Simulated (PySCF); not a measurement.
PySCF input file for Al(F)2(OH)(SH2) (AlF₂H₃OS), SMILES S.[F][Al]([OH])[F] (of its parts, which are bonded in the computed structure), neutral, multiplicity 1, PBE/def2-TZVP. Geometry optimised at PBE0-D3(BJ)/def2-SVP. The structure was generated by enumeration; whether it is a known compound was not checked. One conformer was computed; it need not be the lowest.

```python
import numpy as np
from pyscf import gto, scf, dft, lo
from pyscf.data import radii
from pyscf.prop.polarizability import rks as pol

mol = gto.M(
    atom='''
    Al    0.49933862    0.35090356   -0.22419832
    F     0.06704863    1.73236528    0.60964497
    F     1.95293159   -0.33278504    0.21470065
    O    -0.10059025    0.12912575   -1.80977587
    H     0.41092487    0.25721189   -2.60928449
    S    -1.27950452   -1.08946724    0.73920737
    H    -1.93308164   -0.01212132    1.23192048
    H    -1.87227318   -1.00458891   -0.47627910
    ''',
    basis='def2-TZVP',
    charge=0,
    spin=0,
    max_memory=1600,
    verbose=4,
)
mf = dft.RKS(mol, xc='pbe').density_fit(auxbasis='def2-universal-jkfit')
mf.grids.level = 3
mf.conv_tol = 1e-10
mf.max_cycle = 100
mf.kernel()
mf.analyze()

# [left out here: the lines that compute and print the populations, bond orders and multipoles]
```

Output:

```
PySCF version 2.14.0

[INPUT] verbose = 4
[INPUT] num. atoms = 8
[INPUT] num. electrons = 58
[INPUT] charge = 0
[INPUT] spin (= nelec alpha-beta = 2S) = 0
[INPUT] symmetry False subgroup None
[INPUT] Mole.unit = angstrom
[INPUT] Symbol           X                Y                Z      unit          X                Y                Z       unit  Magmom
[INPUT]  1 Al     0.499338620000   0.350903560000  -0.224198320000 AA    0.943613235218   0.663111624535  -0.423673422388 Bohr   0.0
[INPUT]  2 F      0.067048630000   1.732365280000   0.609644970000 AA    0.126703547727   3.273695926905   1.152062026519 Bohr   0.0
[INPUT]  3 F      1.952931590000  -0.332785040000   0.214700650000 AA    3.690505845111  -0.628872583952   0.405725427266 Bohr   0.0
[INPUT]  4 O     -0.100590250000   0.129125750000  -1.809775870000 AA   -0.190088023302   0.244012303129  -3.419980741146 Bohr   0.0
[INPUT]  5 H      0.410924870000   0.257211890000  -2.609284490000 AA    0.776535462073   0.486060028082  -4.930833067175 Bohr   0.0
[INPUT]  6 S     -1.279504520000  -1.089467240000   0.739207370000 AA   -2.417913117943  -2.058794705286   1.396899478560 Bohr   0.0
[INPUT]  7 H     -1.933081640000  -0.012121320000   1.231920480000 AA   -3.652994876025  -0.022905975068   2.327992314443 Bohr   0.0
[INPUT]  8 H     -1.872273180000  -1.004588910000  -0.476279100000 AA   -3.538083540569  -1.898397907675  -0.900037057854 Bohr   0.0

nuclear repulsion = 299.791675534557
number of shells = 71
number of NR pGTOs = 288
number of NR cGTOs = 185
basis = def2-TZVP
ecp = {}


[settings echo left out]
init E= -917.24415802393
  HOMO = -0.325611365114326  LUMO = -0.0753526937276085  gap/eV = 6.80989
cycle= 1 E= -916.851738942854  delta_E= 0.392  |g|=  1.3  |ddm|= 2.37
  HOMO = -0.072938693260703  LUMO = -0.0516808746589194  gap/eV = 0.57845
cycle= 2 E= -913.752587979508  delta_E=  3.1  |g|= 3.62  |ddm|= 4.52
  HOMO = -0.241449853726068  LUMO = -0.0650812748064169  gap/eV = 4.79923
[...]
MO #114 energy= 2.31529668603983   occ= 0
MO #115 energy= 2.34300158385433   occ= 0
MO #116 energy= 2.3469386281342    occ= 0
MO #117 energy= 2.37269908813066   occ= 0
MO #118 energy= 2.41692940138698   occ= 0
MO #119 energy= 2.44703845002107   occ= 0
MO #120 energy= 2.47944045479334   occ= 0
MO #121 energy= 2.53123787868867   occ= 0
MO #122 energy= 2.5445729110015    occ= 0
MO #123 energy= 2.59458016976907   occ= 0
MO #124 energy= 2.66979047052998   occ= 0
MO #125 energy= 2.73767329115165   occ= 0
MO #126 energy= 2.75435283420609   occ= 0
MO #127 energy= 2.84343345025533   occ= 0
MO #128 energy= 2.91999742276017   occ= 0
MO #129 energy= 3.1855182973386    occ= 0
MO #130 energy= 3.22884977957474   occ= 0
MO #131 energy= 3.25931505271738   occ= 0
MO #132 energy= 3.2987601468801    occ= 0
MO #133 energy= 3.35994302346045   occ= 0
MO #134 energy= 3.52136753051821   occ= 0
MO #135 energy= 3.62608343249989   occ= 0
MO #136 energy= 3.72001603105019   occ= 0
MO #137 energy= 3.91625371358542   occ= 0
MO #138 energy= 3.92615603320512   occ= 0
MO #139 energy= 5.02484319762489   occ= 0
MO #140 energy= 5.02963576149244   occ= 0
MO #141 energy= 5.06666311205897   occ= 0
MO #142 energy= 5.08301159510307   occ= 0
MO #143 energy= 5.3250478362395    occ= 0
MO #144 energy= 5.34175897918503   occ= 0
MO #145 energy= 6.11666572209009   occ= 0
MO #146 energy= 6.25142209643749   occ= 0
MO #147 energy= 6.32545451240141   occ= 0
MO #148 energy= 6.4430668398381    occ= 0
MO #149 energy= 6.60302306536611   occ= 0
MO #150 energy= 6.74443083848417   occ= 0
MO #151 energy= 6.75340612188598   occ= 0
MO #152 energy= 6.76085398053855   occ= 0
MO #153 energy= 6.7647329238566    occ= 0
MO #154 energy= 6.76668315739221   occ= 0
MO #155 energy= 6.77409787075199   occ= 0
MO #156 energy= 6.7747617185136    occ= 0
MO #157 energy= 6.77740711586458   occ= 0
MO #158 energy= 6.77999522227647   occ= 0
MO #159 energy= 6.78372677511147   occ= 0
MO #160 energy= 6.78482377023256   occ= 0
MO #161 energy= 6.78756370235019   occ= 0
MO #162 energy= 6.80023809975718   occ= 0
MO #163 energy= 6.81177973964422   occ= 0
MO #164 energy= 6.8956104569083    occ= 0
MO #165 energy= 7.82994838473502   occ= 0
MO #166 energy= 8.16701474517751   occ= 0
MO #167 energy= 8.19915241881282   occ= 0
MO #168 energy= 8.22267404284474   occ= 0
MO #169 energy= 8.25052288858138   occ= 0
MO #170 energy= 8.4024854383451    occ= 0
MO #171 energy= 8.40263108321649   occ= 0
MO #172 energy= 8.41444005691075   occ= 0
MO #173 energy= 8.48166215096515   occ= 0
MO #174 energy= 8.55101394287973   occ= 0
MO #175 energy= 8.58561379976208   occ= 0
MO #176 energy= 8.67411706474696   occ= 0
MO #177 energy= 8.70228507684891   occ= 0
MO #178 energy= 8.76142098029051   occ= 0
MO #179 energy= 9.30349720663533   occ= 0
MO #180 energy= 9.57198876261632   occ= 0
MO #181 energy= 9.589600322457     occ= 0
MO #182 energy= 18.6890039411594   occ= 0
MO #183 energy= 43.04571701764     occ= 0
MO #184 energy= 56.3784358359217   occ= 0
MO #185 energy= 56.3965706900651   occ= 0
 ** Mulliken pop on meta-lowdin orthogonal AOs  **
 ** Mulliken pop  **
pop of  0 Al 1s           1.99996
pop of  0 Al 2s           1.99923
pop of  0 Al 3s           0.54048
pop of  0 Al 4s           0.00828
pop of  0 Al 5s           0.00024
pop of  0 Al 2px          1.99974
pop of  0 Al 2py          1.99975
pop of  0 Al 2pz          1.99976
pop of  0 Al 3px          0.37195
pop of  0 Al 3py          0.38099
pop of  0 Al 3pz          0.37965
pop of  0 Al 4px          0.00987
pop of  0 Al 4py          0.01013
pop of  0 Al 4pz          0.00891
pop of  0 Al 5px          0.00044
pop of  0 Al 5py          0.00058
pop of  0 Al 5pz          0.00041
pop of  0 Al 6px          0.00051
pop of  0 Al 6py          0.00046
pop of  0 Al 6pz          0.00055
pop of  0 Al 3dxy         0.01058
pop of  0 Al 3dyz         0.01293
pop of  0 Al 3dz^2        0.01058
pop of  0 Al 3dxz         0.01210
pop of  0 Al 3dx2-y2      0.01100
pop of  0 Al 4dxy         0.00223
pop of  0 Al 4dyz         0.00182
pop of  0 Al 4dz^2        0.00195
pop of  0 Al 4dxz         0.00173
pop of  0 Al 4dx2-y2      0.00211
pop of  0 Al 4f-3         0.00103
pop of  0 Al 4f-2         0.00045
pop of  0 Al 4f-1         0.00123
pop of  0 Al 4f+0         0.00122
pop of  0 Al 4f+1         0.00087
pop of  0 Al 4f+2         0.00056
pop of  0 Al 4f+3         0.00086
pop of  1 F 1s            1.99995
pop of  1 F 2s            1.84128
pop of  1 F 3s            0.00241
pop of  1 F 4s            0.00027
pop of  1 F 5s            0.00005
pop of  1 F 2px           1.91029
pop of  1 F 2py           1.87400
pop of  1 F 2pz           1.90062
pop of  1 F 3px           0.00199
pop of  1 F 3py           0.00149
pop of  1 F 3pz           0.00180
pop of  1 F 4px           0.00015
pop of  1 F 4py           0.00068
pop of  1 F 4pz           0.00031
pop of  1 F 3dxy          0.00123
pop of  1 F 3dyz          0.00206
pop of  1 F 3dz^2         0.00077
pop of  1 F 3dxz          0.00049
pop of  1 F 3dx2-y2       0.00146
pop of  1 F 4dxy          0.00022
pop of  1 F 4dyz          0.00040
pop of  1 F 4dz^2         0.00014
pop of  1 F 4dxz          0.00009
pop of  1 F 4dx2-y2       0.00028
pop of  1 F 4f-3          0.00002
pop of  1 F 4f-2          0.00003
pop of  1 F 4f-1          0.00003
pop of  1 F 4f+0          0.00002
pop of  1 F 4f+1          0.00000
pop of  1 F 4f+2          0.00004
pop of  1 F 4f+3          0.00002
pop of  2 F 1s            1.99995
pop of  2 F 2s            1.83949
pop of  2 F 3s            0.00213
pop of  2 F 4s            0.00026
pop of  2 F 5s            0.00005
pop of  2 F 2px           1.86664
pop of  2 F 2py           1.90148
pop of  2 F 2pz           1.90848
pop of  2 F 3px           0.00136
pop of  2 F 3py           0.00175
pop of  2 F 3pz           0.00178
pop of  2 F 4px           0.00073
pop of  2 F 4py           0.00025
pop of  2 F 4pz           0.00017
pop of  2 F 3dxy          0.00190
pop of  2 F 3dyz          0.00039
pop of  2 F 3dz^2         0.00083
pop of  2 F 3dxz          0.00135
pop of  2 F 3dx2-y2       0.00171
pop of  2 F 4dxy          0.00036
pop of  2 F 4dyz          0.00007
pop of  2 F 4dz^2         0.00016
pop of  2 F 4dxz          0.00024
pop of  2 F 4dx2-y2       0.00032
pop of  2 F 4f-3          0.00004
pop of  2 F 4f-2          0.00002
pop of  2 F 4f-1          0.00001
pop of  2 F 4f+0          0.00002
pop of  2 F 4f+1          0.00002
pop of  2 F 4f+2          0.00002
pop of  2 F 4f+3          0.00003
pop of  3 O 1s            1.99993
pop of  3 O 2s            1.63295
pop of  3 O 3s            0.00316
pop of  3 O 4s            0.00077
pop of  3 O 5s            0.00010
pop of  3 O 2px           1.76341
pop of  3 O 2py           1.86353
pop of  3 O 2pz           1.50322
pop of  3 O 3px           0.00494
pop of  3 O 3py           0.00630
pop of  3 O 3pz           0.00348
pop of  3 O 4px           0.00041
pop of  3 O 4py           0.00018
pop of  3 O 4pz           0.00096
pop of  3 O 3dxy          0.00147
pop of  3 O 3dyz          0.00039
pop of  3 O 3dz^2         0.00149
pop of  3 O 3dxz          0.00328
pop of  3 O 3dx2-y2       0.00166
pop of  3 O 4dxy          0.00015
pop of  3 O 4dyz          0.00009
pop of  3 O 4dz^2         0.00027
pop of  3 O 4dxz          0.00025
pop of  3 O 4dx2-y2       0.00017
pop of  3 O 4f-3          0.00003
pop of  3 O 4f-2          0.00003
pop of  3 O 4f-1          0.00018
pop of  3 O 4f+0          0.00026
pop of  3 O 4f+1          0.00048
pop of  3 O 4f+2          0.00008
pop of  3 O 4f+3          0.00003
pop of  4 H 1s            0.63621
pop of  4 H 2s            0.00566
pop of  4 H 3s            0.00622
pop of  4 H 2px           0.00145
pop of  4 H 2py           0.00169
pop of  4 H 2pz           0.00066
pop of  5 S 1s            1.99999
pop of  5 S 2s            1.99961
pop of  5 S 3s            1.67091
pop of  5 S 4s            0.00155
pop of  5 S 5s            0.00021
pop of  5 S 2px           1.99985
pop of  5 S 2py           1.99985
pop of  5 S 2pz           1.99982
pop of  5 S 3px           1.51603
pop of  5 S 3py           1.52216
pop of  5 S 3pz           1.23961
pop of  5 S 4px           0.00578
pop of  5 S 4py           0.00428
pop of  5 S 4pz           0.01022
pop of  5 S 5px           0.00024
pop of  5 S 5py           0.00044
pop of  5 S 5pz           0.00049
pop of  5 S 6px           0.00020
pop of  5 S 6py           0.00012
pop of  5 S 6pz           0.00022
pop of  5 S 3dxy          0.00887
pop of  5 S 3dyz          0.00471
pop of  5 S 3dz^2         0.00682
pop of  5 S 3dxz          0.00666
pop of  5 S 3dx2-y2       0.00423
pop of  5 S 4dxy          0.00044
pop of  5 S 4dyz          0.00042
pop of  5 S 4dz^2         0.00035
pop of  5 S 4dxz          0.00072
pop of  5 S 4dx2-y2       0.00029
pop of  5 S 4f-3          0.00007
pop of  5 S 4f-2          0.00018
pop of  5 S 4f-1          0.00004
pop of  5 S 4f+0          0.00024
pop of  5 S 4f+1          0.00032
pop of  5 S 4f+2          0.00021
pop of  5 S 4f+3          0.00022
pop of  6 H 1s            0.83311
pop of  6 H 2s            0.00864
pop of  6 H 3s            0.00193
pop of  6 H 2px           0.00128
pop of  6 H 2py           0.00319
pop of  6 H 2pz           0.00078
pop of  7 H 1s            0.82359
pop of  7 H 2s            0.00846
pop of  7 H 3s            0.00205
pop of  7 H 2px           0.00114
pop of  7 H 2py           0.00052
pop of  7 H 2pz           0.00367
 [note: PySCF takes these on meta-Lowdin orbitals]
 ** Mulliken atomic charges  **
charge of    0Al =      1.21488
charge of    1F =     -0.54261
charge of    2F =     -0.53200
charge of    3O =     -0.79365
charge of    4H =      0.34812
charge of    5S =     -0.00638
charge of    6H =      0.15107
charge of    7H =      0.16058
Dipole moment(X, Y, Z, Debye): -3.17230, -1.66298, -0.58396
Mulliken charges [ 0.6317 -0.3404 -0.3324 -0.5499  0.309  -0.1709  0.2204  0.2324] spin [0. 0. 0. 0. 0. 0. 0. 0.]
lowdin charges [-0.6085 -0.0235 -0.0152 -0.1304  0.1758  0.4028  0.0943  0.1047] spin [0. 0. 0. 0. 0. 0. 0. 0.]
meta_lowdin charges [ 1.2149 -0.5426 -0.532  -0.7936  0.3481 -0.0064  0.1511  0.1606] spin [0. 0. 0. 0. 0. 0. 0. 0.]
IAO charges [ 1.3281 -0.5787 -0.5659 -0.8449  0.3656 -0.011   0.1487  0.1581] spin [0. 0. 0. 0. 0. 0. 0. 0.]
bond order Al1-F2: Mayer 1.100, Wiberg (Lowdin) 1.679
bond order Al1-F3: Mayer 1.121, Wiberg (Lowdin) 1.705
bond order Al1-O4: Mayer 1.163, Wiberg (Lowdin) 1.665
bond order Al1-H5: Mayer 0.024, Wiberg (Lowdin) 0.108
bond order O4-H5: Mayer 0.890, Wiberg (Lowdin) 1.026
bond order Al1-S6: Mayer 0.491, Wiberg (Lowdin) 0.896
bond order S6-H7: Mayer 0.932, Wiberg (Lowdin) 1.002
bond order S6-H8: Mayer 0.922, Wiberg (Lowdin) 0.987
dipole / D [-3.1723 -1.663  -0.584 ] traceless quadrupole (Buckingham) / D A [[ 0.473   4.775  -7.5287]
 [ 4.775  -5.8906 -2.7195]
 [-7.5287 -2.7195  5.4177]]
ESP charges [ 1.0543 -0.4529 -0.4441 -0.8741  0.4403 -0.1094  0.1839  0.2019]
Isotropic polarizability 45.9549751348
Polarizability anisotropy 3.13906308894
 [note: both in bohr^3. PySCF takes this anisotropy from the diagonal elements alone, so it depends on the orientation; with the off-diagonal ones (xy 4.04, xz -3.19, yz -1.61) the true, rotation-invariant anisotropy is much larger]
```

The run converged.
